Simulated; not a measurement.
Pulling on the B1–H2 bond in BFH4O (SMILES BF.O) (multiplicity 1 held, fragments rigid). Energies count from the point at 1.201 Å.
Geometry at that point (charge 0, multiplicity 1):
```xyz
7

B     -0.69712     0.24215     0.15348
H     -0.93346     0.39115     1.32104
H     -1.54977    -0.17853    -0.57953
F      0.15679     1.16837    -0.40105
O      0.34633    -1.19622     0.24625
H      1.12414    -0.97129     0.77640
H      0.66294    -1.39760    -0.64585
```

R- and RO- levels are restricted; in cc, def2 and unpolarised 6-31G sets they are followed outwards from rest. U- levels take the lowest unrestricted solution at each point, which mixes spins at long bonds. Active spaces are followed from a long bond inwards. Levels need not reach the same state.

Cores are frozen in the correlated methods.

The values were computed with an electronic-structure code (Gaussian orbitals). Each number belongs to the level named beside it.

```csv
level,energy at R = 3.842 Å (eV)
R-HF/cc-pVTZ,7.036
R-PBE/cc-pVTZ,5.255
U-PBE/cc-pVTZ,4.540
R-B3LYP/cc-pVTZ,?
U-wB97X-V/cc-pVTZ,4.829
U-SCS-MP2/cc-pVTZ,4.838
"SC-NEVPT2 on CASSCF(2,2)/cc-pVTZ",4.612
"FIC-NEVPT4(SD) on CASSCF(2,2)/cc-pVTZ",4.757
"FIC-MRCISD+Q on CASSCF(2,2)/cc-pVTZ",4.768
```

Q: Fill in the missing entries.

A: 
- R-B3LYP/cc-pVTZ, energy at R = 3.842 Å (eV): 5.716

Doubts at one or more of the structures used: a restricted determinant that unrestricted orbitals would lower (R-HF/cc-pVTZ, R-PBE/cc-pVTZ, R-B3LYP/cc-pVTZ); a spin-contaminated determinant (U-PBE/cc-pVTZ, U-wB97X-V/cc-pVTZ, U-SCS-MP2/cc-pVTZ).

The program is a code for electronic structure.
